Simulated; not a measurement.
Values are calculated unless marked as measured or tabulated.
All-electron atom: Ho XXXVIII in [Ar] 3d9.5 4s2 4d0.5 (fractional occupations, a model configuration).

Code: a radial shooting solver on a logarithmic mesh with Libxc functionals. Model: scalar-relativistic Kohn-Sham, BLYP, spin-unpolarised, spherical densities, point nucleus.

Energy parts (eV):
total: -320312.56
kinetic: 348199.31
electron-nucleus: -731412.35
Hartree: 68645.44
exchange-correlation: -5744.96

Orbitals (lengths in bohr, moments of r in powers of bohr):
orbital  occ.  eigenvalue (eV)      <r^2>
1s          2        -57149.29  0.0005879
2s          2        -10895.23   0.009128
2p          6        -9841.080   0.007399
3s          2        -3592.868    0.05807
3p          6        -3269.817    0.05777
3d        9.5        -2874.303    0.04731
4s          2        -1714.655     0.2301
4p          0        -1591.978     0.2415
4d        0.5        -1438.852     0.2400
5s          0        -1010.555     0.6592

The highest occupied level is 4d at -1438.9 eV. The configuration is held as typed, so some empty levels lie below it. Summed over all electrons, <r^2> = 1.556 bohr^2, which gives a Langevin (diamagnetic) susceptibility term of -1.23 x 10^-6 cm^3/mol. The density falls to 0.001 e/bohr^3 at r = 1.07 bohr.

Run time: the calculation behind this took 0.11 s on one thread (processor not recorded).
